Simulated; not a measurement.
Reactions of C$_{3}$H$_{4}$Se, SMILES `C#CC[SeH]`.

Program: an electronic-structure code. Geometries: PBE0-D4/def2-TZVP. ΔE: electronic, gas phase. CCSD(T)/CBS adds triple-zeta CCSD(T) − MP2 to the extrapolated MP2 energy (def2 sets, frozen cores). This one scheme is used for every species. DFT in def2-TZVPP. B3LYP here is the variant with VWN-RPA as its local correlation; programs differ in this. Triplets are unrestricted, without spin–orbit coupling. For Ga, Se outer-core shells are correlated without core-valence functions, which leaves a few kJ/mol of doubt a bond. Scalar relativity is left out up to krypton. One conformer a species, not always the lowest. Close contacts that the SMILES don't draw, and that count in the energies: Se···Al 2.72 Å in `[OH][AlH][CH2][SeH]`.

| reaction | B3LYP-D4 (kcal/mol) | r2SCAN-D4 (kcal/mol) | HF/CBS(def2) (kcal/mol) | PBE-D4 (kcal/mol) | CCSD(T)/CBS(def2) (kcal/mol) |
| --- | --- | --- | --- | --- | --- |
| `C#CC[SeH]` + `CCO` → `CC(O)[SeH]` + `C#CC` | -2.5 | -3.5 | -1.2 | -3.1 | -3.3 |
| `C#CC[SeH]` + `CC(C)F` → `C#CC(C)(C)F` + `C[SeH]` | 0.2 | -0.7 | 0.2 | 0.1 | -0.9 |
| `C#CC[SeH]` + `NBF` → `NB(F)[SeH]` + `C#CC` | -23.7 | -26.1 | -24.4 | -24.6 | -24.6 |
| `C#CC[SeH]` → `C#C[SeH]` + `[CH2]` (triplet) | 105.0 | 100.7 | 72.0 | 107.8 | 106.4 |
| `C#CC[SeH]` + `[AlH2][CH2]Cl` → `Cl[CH2][AlH][SeH]` + `C#CC` | -44.8 | -47.3 | -45.1 | -45.5 | -46.3 |
| `C#CC[SeH]` + `CC=N` → `C#C/N=C\C` + `C[SeH]` | 0.7 | -0.6 | 4.0 | -0.9 | 3.9 |
| `C#CC[SeH]` + `C#CN` → `C#CCNC#C` + H₂Se | 4.7 | 4.6 | 3.5 | 5.0 | 4.7 |
| `C#CC[SeH]` + `[F][GaH2]` → `[F][GaH][SeH]` + `C#CC` | -39.0 | -40.6 | -41.1 | -38.8 | -39.9 |
| `C#CC[SeH]` + `[OH][AlH2]` → `[OH][AlH][CH2][SeH]` + `C#C` | -8.1 | -10.7 | -5.9 | -9.3 | -10.9 |
| `C#CC[SeH]` + H₂ → `C[SeH]` + `C#C` | -9.9 | -9.5 | -15.8 | -8.3 | -11.1 |

Largest T1 diagnostic: 0.014, for `[F][GaH2]`.

Wall times of runs on species here (2 to 13 atoms): PBE-D4/def2-TZVPP single point (24 runs), 0.1 to 3.1 s each; B3LYP-D4/def2-TZVPP single point (24 runs), 0.1 to 5.5 s each; PBE0-D4/def2-TZVP relaxation (24 runs), 0.15 to 30 s each; PBE0-D4/def2-TZVP vibrational analysis (21 runs), 0.15 s to 2.6 min each. They ran on 2 to 4 threads of various AMD EPYC, Arm Neoverse and Intel Xeon processors (where recorded). Some hosts were shared, and the program was a development build.
